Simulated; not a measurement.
A geometry optimisation was started from the structure below. H5OSi2 (intended: SMILES [SiH2]O[SiH3]), flat 2D drawing taken as the geometry.

```xyz
8

Si     1.5796    -0.0930     0.0000
O      0.1691    -0.8928     0.0000
Si    -1.2288    -0.0711     0.0000
H      2.8366    -0.8319     0.0000
H      1.5909     1.3629     0.0000
H     -2.4889     0.6696     0.0000
H     -1.9690    -1.3304     0.0000
H     -0.4895     1.1867     0.0000
```
Charge 0, spin multiplicity 2.

Method: PBE0/def2-TZVP, unrestricted as run.

After 9 energy evaluations the energy has fallen by 0.418 eV and the intended bonds are there. The end point (Cs): saddle of order 2, 963i, 785i cm⁻¹. The lowest imaginary mode moves mainly H6, H8, H7. The symmetry of the start probably held the run here.
Pushed off the saddle, the structure relaxes by a further 3.22 eV and now the bonds are those of the previous point (now against before: O–Si 1.64 against 1.62/1.70 Å; sorted bond angles differing by up to 69°, as the planar SiH3–O group becomes tetrahedral). The end point (C1): minimum.

Final geometry:
```xyz
8

Si     1.7816    -0.3350    -0.1547
O      0.2086    -0.3552     0.2971
Si    -1.3411     0.0280    -0.0701
H      2.5957    -0.8123     0.9981
H      2.1847     1.0519    -0.5370
H     -2.1637    -0.1620     1.1483
H     -1.8385    -0.8580    -1.1536
H     -1.4273     1.4426    -0.5181
```

At the end point <S²> = 0.75. Bonds are judged by distance (1.2 times the sum of covalent radii, 1.32 for bridging hydrogen, 1.5 where pieces are held stiffly; atoms across a flat four-ring of two O, N, S or halogen bridges, and doubly bridged s-block atoms, are not joined).
